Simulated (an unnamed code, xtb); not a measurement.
## C6H7FSi: which of two isomers lies lower

Structure X is `C=CC1=C[Si@H](F)C=C1`, a singlet and structure Y is `Fc1ccccc1[SiH3]`, a singlet. Both are isolated molecules in the gas phase, relaxed with PBE-D3(BJ)/def2-SVP; the shapes shown needn't be the lowest conformers.

X (Å):

| atom | x (Å) | y (Å) | z (Å) |
| --- | --- | --- | --- |
| C | -1.9939 | -1.8058 | -1.2533 |
| C | -0.9140 | -2.0226 | -0.4675 |
| C | -0.1557 | -1.0105 | 0.2663 |
| C | 0.9563 | -1.3008 | 1.0169 |
| C | 0.2060 | 1.3131 | 0.9545 |
| C | -0.5534 | 0.4402 | 0.2457 |
| F | 1.7117 | 0.3840 | 3.3296 |
| Si | 1.6156 | 0.3146 | 1.6887 |
| H | -2.4981 | -2.6404 | -1.7633 |
| H | -2.4128 | -0.8015 | -1.4196 |
| H | -0.5447 | -3.0562 | -0.3501 |
| H | 1.3430 | -2.3269 | 1.0997 |
| H | 2.9794 | 0.6965 | 1.1880 |
| H | -0.0127 | 2.3898 | 0.9896 |
| H | -1.4390 | 0.7497 | -0.3340 |

Y (Å):

```yaml
atoms:
  - { symbol: C, position_ang: [-0.2831, -0.3324, -0.7813] }
  - { symbol: C, position_ang: [-0.6368, -1.6134, -1.2163] }
  - { symbol: C, position_ang: [-0.6692, -2.6541, -0.2754] }
  - { symbol: C, position_ang: [-0.3520, -2.4031, 1.0694] }
  - { symbol: C, position_ang: [-0.0008, -1.1057, 1.4744] }
  - { symbol: C, position_ang: [0.0417, -0.0356, 0.5534] }
  - { symbol: F, position_ang: [-0.2507, 0.6737, -1.6855] }
  - { symbol: Si, position_ang: [0.5078, 1.7255, 1.0498] }
  - { symbol: H, position_ang: [-0.8795, -1.7767, -2.2761] }
  - { symbol: H, position_ang: [-0.9453, -3.6690, -0.5994] }
  - { symbol: H, position_ang: [-0.3782, -3.2207, 1.8048] }
  - { symbol: H, position_ang: [0.2470, -0.9150, 2.5307] }
  - { symbol: H, position_ang: [0.7973, 1.7176, 2.5256] }
  - { symbol: H, position_ang: [-0.6155, 2.6855, 0.7716] }
  - { symbol: H, position_ang: [1.7289, 2.1955, 0.3090] }
```

**Question.** Estimate which is lower in electronic energy at CCSD(T)/def2-SVP + ΔMP2/def2-TZVPP, and by roughly how much.

**Answer.** The CCSD(T)/def2-SVP + ΔMP2/def2-TZVPP calculation puts structure X lower, by 17.4 kcal/mol.

The same difference at several levels:

```json
{"level": "GFN2-xTB", "geometry": "GFN2-xTB", "E(Y) − E(X) (kcal/mol)": "−12.5", "departure from the last row (kcal/mol)": "−29.8", "job, with rough time for the two": "optimisation"}
{"level": "HF/STO-3G", "geometry": "GFN2-xTB", "E(Y) − E(X) (kcal/mol)": "−34.5", "departure from the last row (kcal/mol)": "−51.9", "job, with rough time for the two": "single point, 0.44 s"}
{"level": "r2SCAN-D4/def2-SVP", "geometry": "GFN2-xTB", "E(Y) − E(X) (kcal/mol)": "+1.7", "departure from the last row (kcal/mol)": "−15.7", "job, with rough time for the two": "single point, 4.1 s"}
{"level": "PBE-D3(BJ)/def2-SVP", "geometry": "PBE-D3(BJ)/def2-SVP", "E(Y) − E(X) (kcal/mol)": "+1.8", "departure from the last row (kcal/mol)": "−15.6", "job, with rough time for the two": "optimisation, 22 s"}
{"level": "HF/def2-SVP", "geometry": "PBE-D3(BJ)/def2-SVP", "E(Y) − E(X) (kcal/mol)": "+7.7", "departure from the last row (kcal/mol)": "−9.7", "job, with rough time for the two": "part of the CCSD(T) run"}
{"level": "MP2/def2-SVP", "geometry": "PBE-D3(BJ)/def2-SVP", "E(Y) − E(X) (kcal/mol)": "+6.3", "departure from the last row (kcal/mol)": "−11.1", "job, with rough time for the two": "part of the CCSD(T) run"}
{"level": "CCSD(T)/def2-SVP", "geometry": "PBE-D3(BJ)/def2-SVP", "E(Y) − E(X) (kcal/mol)": "+9.6", "departure from the last row (kcal/mol)": "−7.8", "job, with rough time for the two": "single point"}
{"level": "CCSD(T)/def2-SVP + ΔMP2/def2-TZVPP", "geometry": "PBE-D3(BJ)/def2-SVP", "E(Y) − E(X) (kcal/mol)": "+17.4", "departure from the last row (kcal/mol)": "", "job, with rough time for the two": "single point, 1.9 min"}
```

As drawn, Y has 1 C–F, 6 C∷C, 2 Si–H in place of 3 C=C, 2 C–C, 1 C–Si, 1 F–Si, 2 C–H (∷ is an aromatic bond). Structure X has a 5-membered ring, Y a 6-membered ring (with an aromatic ring).

GFN2-xTB, HF/STO-3G put the two in the other order. The largest departure from CCSD(T)/def2-SVP + ΔMP2/def2-TZVPP is that of HF/STO-3G, 51.9 kcal/mol. The last row adds to CCSD(T) the change of the MP2 difference between the two basis sets, here +7.8 kcal/mol, a large step that makes the value less sure.

With thermal terms from frequencies at re-optimised GFN2-xTB minima (ideal gas, soft modes damped towards free rotors, one conformer each, 298.15 K, 1 atm): the zero-point term adds −2.2 kcal/mol; ΔH is +14.9 and ΔG +15.6 kcal/mol.

The correlated steps freeze 12 core orbitals. Mirror images aren't counted in ΔG. Codes used: unnamed code, xtb 6.7.1; the last row on 4 threads of Arm Neoverse V1 on a shared host.

Wall time of the runs with 15 atoms in the input: unnamed code (10 runs), 0.22 to 44 s each. They ran on 4 threads of Arm Neoverse V1. The machines were shared, so the times are rough. The unnamed code was a development build.
